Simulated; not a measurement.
U65+, 27 electrons, occupied as [Ar] 3d9. Method: Dirac Kohn-Sham, exchange-only PBE, spin-unpolarised, spherical densities, finite nucleus; open shells fill j = l - 1/2 first; Fermi nuclear charge, rms radius 5.8571 fm; computed with a radial shooting solver on a logarithmic mesh with Libxc functionals.

Unscreened Slater integrals over Kohn-Sham orbitals (hartree). Large and small components are both included.

| integral | value |
|---|---|
| F0(3d5/2,3d5/2) | 6.7140 |
| F2(3d5/2,3d5/2) | 3.4650 |
| F4(3d5/2,3d5/2) | 2.2400 |
| F0(3d5/2,3d3/2) | 6.8368 |
| F2(3d5/2,3d3/2) | 3.5007 |
| G2(3d5/2,3d3/2) | 3.3932 |
| G4(3d5/2,3d3/2) | 2.1919 |
| F0(3d5/2,3p3/2) | 6.2263 |
| F2(3d5/2,3p3/2) | 2.9678 |
| G1(3d5/2,3p3/2) | 3.1048 |
| G3(3d5/2,3p3/2) | 2.0891 |
| F0(3d5/2,3p1/2) | 6.6412 |
| G3(3d5/2,3p1/2) | 2.3888 |
| F0(3d3/2,3d3/2) | 6.9699 |
| F2(3d3/2,3d3/2) | 3.5484 |
| F0(3d3/2,3p3/2) | 6.3230 |
| F2(3d3/2,3p3/2) | 2.9512 |
| G1(3d3/2,3p3/2) | 3.0097 |
| G3(3d3/2,3p3/2) | 2.0239 |
| F0(3d3/2,3p1/2) | 6.7620 |
| G1(3d3/2,3p1/2) | 3.7170 |
| F0(3p3/2,3p3/2) | 5.9487 |
| F2(3p3/2,3p3/2) | 2.9445 |
| F0(3p3/2,3p1/2) | 6.2820 |
| G2(3p3/2,3p1/2) | 2.9065 |
| F0(3p1/2,3p1/2) | 6.7089 |

Run time: the run behind this took 0.07 s on one thread (processor not recorded).
